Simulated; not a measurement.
Am+, 94 electrons, occupied as [Rn] 5f7 6f1 (not the ground configuration).

All-electron calculation, Dirac Kohn-Sham, PBE, spin-unpolarised, spherical densities, point nucleus; open shells fill j = l - 1/2 first. Program: a radial shooting solver on a logarithmic mesh with Libxc functionals.

Energy parts (eV):
| part | energy |
|---|---|
| total | -830505.18 |
| kinetic | 1038914.63 |
| electron-nucleus | -2163049.52 |
| Hartree | 307463.12 |
| exchange-correlation | -13833.41 |

Orbitals (lengths in bohr, moments of r in powers of bohr):
orbital  occ.  eigenvalue (eV)      <r>
1s1/2       2        -125346.0  0.01299
2s1/2       2        -23702.97  0.05371
2p1/2       2        -22870.49  0.04332
2p3/2       4        -18371.42  0.05398
3s1/2       2        -6050.214   0.1401
3p1/2       2        -5673.538   0.1314
3p3/2       4        -4627.986   0.1505
3d3/2       4        -4042.718   0.1295
3d5/2       6        -3834.718   0.1351
4s1/2       2        -1576.186   0.3036
4p1/2       2        -1405.184   0.3015
4p3/2       4        -1128.183   0.3388
4d3/2       4        -859.3723   0.3342
4d5/2       6        -809.0312   0.3451
4f5/2       6        -455.2261   0.3314
4f7/2       8        -441.7472   0.3367
5s1/2       2        -360.7263   0.6266
5p1/2       2        -292.8624   0.6497
5p3/2       4        -224.8483   0.7295
5d3/2       4        -126.1258   0.8099
5d5/2       6        -116.0261   0.8380
5f5/2       6         -12.7736    1.316
5f7/2       1         -11.6172    1.365
6s1/2       2         -60.4532    1.390
6p1/2       2         -40.8967    1.556
6p3/2       4         -30.2891    1.809
6f5/2       1          -2.4853    8.747
6f7/2       0          -2.4762    8.788

The highest occupied level is 6f5/2 at -2.485 eV. Summed over all electrons, <r^2> = 141.1 bohr^2, which gives a Langevin (diamagnetic) susceptibility term of -112 x 10^-6 cm^3/mol.

The calculation behind this took 0.24 s (wall time) on one thread (processor not recorded).
